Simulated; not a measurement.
A geometry optimisation was started from the structure below. C2H5B, drawn as B[C]C.

```xyz
8

C      0.2433    -0.8898    -0.1346
C     -1.1082    -0.1967    -0.0543
B      1.4394     0.1429     0.0537
H     -1.2383     0.2863     0.9378
H     -1.9085    -0.9533    -0.1876
H     -1.2025     0.5646    -0.8580
H      1.5771     1.0371    -0.7061
H      2.1977     0.0089     0.9491
```
Charge 0, spin multiplicity 1.

Problem. Where does a relaxation with PBE/def2-TZVP, restricted as run take it?

Solution. After 31 energy evaluations the energy has fallen by 53.0 kcal/mol and it rearranges, SMILES [H]/B=C/C. Against the intended bonding: No longer counted as bonds: B3–H7 (1.18 → 2.04 Å). Newly counted as bonds: C1–H7 (2.41 → 1.11 Å). The end point (Cs): minimum.

Final geometry:
```xyz
8

C      0.4167     0.3356    -0.0284
C     -1.0269    -0.0810    -0.1312
B      1.5929    -0.3047     0.3190
H     -1.6641     0.5152     0.5414
H     -1.1650    -1.1383     0.1299
H     -1.4129     0.0641    -1.1528
H      0.6239     1.3919    -0.2809
H      2.6353    -0.7828     0.6030
```

Another start of this set ends 15.5 kcal/mol lower at this level (BC=C; Cs). On the way the run lingered on a plateau 20.2 kcal/mol above its end. Bonds are judged by distance (1.2 times the sum of covalent radii, 1.32 for bridging hydrogen, 1.5 where pieces are held stiffly; atoms across a flat four-ring of two O, N, S or halogen bridges, and doubly bridged s-block atoms, are not joined).
